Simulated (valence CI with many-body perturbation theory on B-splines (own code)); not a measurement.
# E1 line list for Rn52+

Computed by configuration interaction combined with many-body perturbation theory (CI+MBPT): six valence electrons over a frozen Dirac-Fock core [Ar] 3d10, a basis of 9 s, 9 p, 8 d, 6 f, 3 g, 1 h functions for each j, with the one-electron correlation potential Σ1 (screened to all orders), the two-electron term Σ2, the three-electron term Σ3, Breit, model QED; selected single and double excitations, second order for the rest, scaled by the run's own slope (own B-spline code, finite nucleus).

No measured spectrum was set against this ion. As an estimate, large intervals hold to a few tenths of a per cent, small ones and those within an open d or f shell to about a per cent. Among the levels kept, up to 570 cm⁻¹ of a level comes from second order outside the variational space, and about a tenth of that is noise between levels of different J, which matters for small intervals.

Lines 101 to 145 of 145 in falling wavelength, among levels below 473.68 eV, chosen from the strongest by gf and those to the six lowest levels. Wavelengths and rates use the calculated energies. Electric multipoles are in the length gauge with retardation, E1 and E2 with the static RPA response of the core. Weak lines are less certain than strong ones. Lines between different terms over intervals too small for the method are left out, as are lines whose strength nearly cancels. The highest levels of a list are the least certain.

Levels are named by their leading jj configuration (3d3/2^4 stands for four electrons in 3d with j = 3/2), which in mixed levels can hold well under half, so a name can repeat and another be missing. Letters in brackets count levels of one name in rising energy.

```csv
λ vac (nm),Upper,Lower,A (s⁻¹),S (a.u.)
5.381,(4s^2 4p1/2 4p3/2^2 4d5/2) J=3 [a],(4s^2 4p1/2 4p3/2^3) J=2,1.32e+09,7.10e-04
5.370,(4s^2 4p1/2 4p3/2^2 4d3/2) J=1 [c],(4s^2 4p1/2 4p3/2^3) J=1,9.94e+07,2.28e-05
5.168,(4s^2 4p1/2 4p3/2^2 4d5/2) J=1,(4s^2 4p1/2 4p3/2^3) J=2,1.11e+11,2.27e-02
5.054,(4s^2 4p1/2 4p3/2^2 4d5/2) J=1,(4s^2 4p1/2 4p3/2^3) J=1,6.09e+10,1.16e-02
5.052,(4s^2 4p1/2^2 4d3/2 4d5/2) J=3,(4s^2 4p1/2^2 4p3/2 4d3/2) J=3,8.21e+10,3.66e-02
5.038,(4s^2 4p1/2 4p3/2^2 4d5/2) J=0,(4s^2 4p1/2 4p3/2^3) J=1,1.61e+11,1.02e-02
5.004,(4s^2 4p1/2^2 4p3/2 4d5/2) J=2,(4s^2 4p1/2^2 4p3/2^2) J=2,2.64e+11,8.16e-02
4.977,(4s^2 4p1/2^2 4d3/2 4d5/2) J=4,(4s^2 4p1/2^2 4p3/2 4d3/2) J=3,1.68e+11,9.19e-02
4.968,(4s^2 4p1/2 4p3/2^2 4d5/2) J=2 [a],(4s^2 4p1/2 4p3/2^3) J=2,3.67e+09,1.11e-03
4.952,(4s^2 4p1/2^2 4d3/2 4d5/2) J=2,(4s^2 4p1/2^2 4p3/2 4d3/2) J=3,1.56e+10,4.67e-03
4.951,(4s^2 4p1/2^2 4d3/2 4d5/2) J=3,(4s^2 4p1/2^2 4p3/2 4d3/2) J=2,2.31e+11,9.67e-02
4.940,(4s^2 4p1/2^2 4d3/2 4d5/2) J=2,(4s^2 4p1/2^2 4p3/2 4d3/2) J=1,1.91e+11,5.67e-02
4.887,(4s^2 4p1/2 4p3/2^2 4d5/2) J=3 [b],(4s^2 4p1/2 4p3/2^3) J=2,9.83e+08,3.96e-04
4.883,(4s^2 4p1/2^2 4d3/2 4d5/2) J=1,(4s^2 4p1/2^2 4p3/2 4d3/2) J=1,2.21e+11,3.80e-02
4.868,(4s^2 4p1/2^2 4d3/2 4d5/2) J=1,(4s^2 4p1/2^2 4p3/2 4d3/2) J=0,2.33e+11,3.97e-02
4.868,(4s^2 4p1/2^2 4p3/2 4d5/2) J=1,(4s^2 4p1/2^2 4p3/2^2) J=0,4.98e+11,8.51e-02
4.862,(4s^2 4p1/2 4p3/2^2 4d5/2) J=2 [a],(4s^2 4p1/2 4p3/2^3) J=1,9.09e+09,2.58e-03
4.854,(4s^2 4p1/2^2 4d3/2 4d5/2) J=2,(4s^2 4p1/2^2 4p3/2 4d3/2) J=2,2.08e+11,5.86e-02
4.798,(4s^2 4p1/2^2 4d3/2 4d5/2) J=1,(4s^2 4p1/2^2 4p3/2 4d3/2) J=2,3.22e+10,5.27e-03
4.795,(4s^2 4p1/2 4p3/2^2 4d5/2) J=2 [b],(4s^2 4p1/2 4p3/2^3) J=2,3.40e+11,9.24e-02
4.752,(4s^2 4p1/2^2 4p3/2 4d5/2) J=3,(4s^2 4p1/2^2 4p3/2^2) J=2,9.48e+11,3.52e-01
4.697,(4s^2 4p1/2 4p3/2^2 4d5/2) J=2 [b],(4s^2 4p1/2 4p3/2^3) J=1,6.14e+11,1.57e-01
4.665,(4s^2 4p1/2^2 4p3/2 4d5/2) J=1,(4s^2 4p1/2^2 4p3/2^2) J=2,8.61e+10,1.29e-02
4.604,(4s^2 4p1/2^2 4p3/2 4f5/2) J=3,(4s^2 4p1/2^2 4p3/2 4d3/2) J=3,1.99e+10,6.70e-03
4.520,(4s^2 4p1/2^2 4p3/2 4f5/2) J=3,(4s^2 4p1/2^2 4p3/2 4d3/2) J=2,4.32e+11,1.38e-01
3.586,(4s 4p1/2^2 4p3/2^3) J=2,(4s^2 4p1/2^2 4p3/2^2) J=2,1.03e+12,1.17e-01
3.542,(4s 4p1/2^2 4p3/2^3) J=1,(4s^2 4p1/2^2 4p3/2^2) J=0,6.16e+11,4.05e-02
3.433,(4s 4p1/2^2 4p3/2^3) J=1,(4s^2 4p1/2^2 4p3/2^2) J=2,1.25e+12,7.47e-02
3.180,(4s^2 4p1/2 4p3/2^2 4d3/2) J=1 [a],(4s^2 4p1/2^2 4p3/2^2) J=0,5.16e+10,2.46e-03
3.092,(4s^2 4p1/2 4p3/2^2 4d3/2) J=2 [a],(4s^2 4p1/2^2 4p3/2^2) J=2,7.97e+09,5.81e-04
3.092,(4s^2 4p1/2 4p3/2^2 4d3/2) J=1 [a],(4s^2 4p1/2^2 4p3/2^2) J=2,1.06e+11,4.62e-03
3.056,(4s^2 4p1/2 4p3/2^2 4d3/2) J=3 [a],(4s^2 4p1/2^2 4p3/2^2) J=2,4.72e+10,4.66e-03
2.969,(4s^2 4p1/2 4p3/2^2 4d3/2) J=2 [b],(4s^2 4p1/2^2 4p3/2^2) J=2,2.20e+11,1.42e-02
2.950,(4s^2 4p1/2 4p3/2^2 4d3/2) J=1 [b],(4s^2 4p1/2^2 4p3/2^2) J=0,5.03e+10,1.91e-03
2.896,(4s^2 4p1/2 4p3/2^2 4d3/2) J=3 [b],(4s^2 4p1/2^2 4p3/2^2) J=2,4.08e+12,3.42e-01
2.888,(4s^2 4p1/2 4p3/2^2 4d3/2) J=1 [c],(4s^2 4p1/2^2 4p3/2^2) J=0,4.60e+12,1.64e-01
2.885,(4s^2 4p1/2 4p3/2^2 4d3/2) J=2 [c],(4s^2 4p1/2^2 4p3/2^2) J=2,4.65e+12,2.76e-01
2.874,(4s^2 4p1/2 4p3/2^2 4d3/2) J=1 [b],(4s^2 4p1/2^2 4p3/2^2) J=2,5.33e+12,1.87e-01
2.815,(4s^2 4p1/2 4p3/2^2 4d3/2) J=1 [c],(4s^2 4p1/2^2 4p3/2^2) J=2,8.97e+10,2.96e-03
2.794,(4s^2 4p1/2 4p3/2^2 4d5/2) J=1,(4s^2 4p1/2^2 4p3/2^2) J=0,2.47e+10,7.99e-04
2.784,(4s^2 4p1/2 4p3/2^2 4d5/2) J=3 [a],(4s^2 4p1/2^2 4p3/2^2) J=2,3.46e+10,2.58e-03
2.726,(4s^2 4p1/2 4p3/2^2 4d5/2) J=1,(4s^2 4p1/2^2 4p3/2^2) J=2,2.50e+10,7.49e-04
2.669,(4s^2 4p1/2 4p3/2^2 4d5/2) J=2 [a],(4s^2 4p1/2^2 4p3/2^2) J=2,1.27e+09,5.96e-05
2.646,(4s^2 4p1/2 4p3/2^2 4d5/2) J=3 [b],(4s^2 4p1/2^2 4p3/2^2) J=2,2.13e+08,1.36e-05
2.618,(4s^2 4p1/2 4p3/2^2 4d5/2) J=2 [b],(4s^2 4p1/2^2 4p3/2^2) J=2,3.99e+10,1.77e-03
```

The calculation behind this took 13 min (wall time) on one thread of Intel Xeon at 2.3 GHz. The host was shared with other jobs.
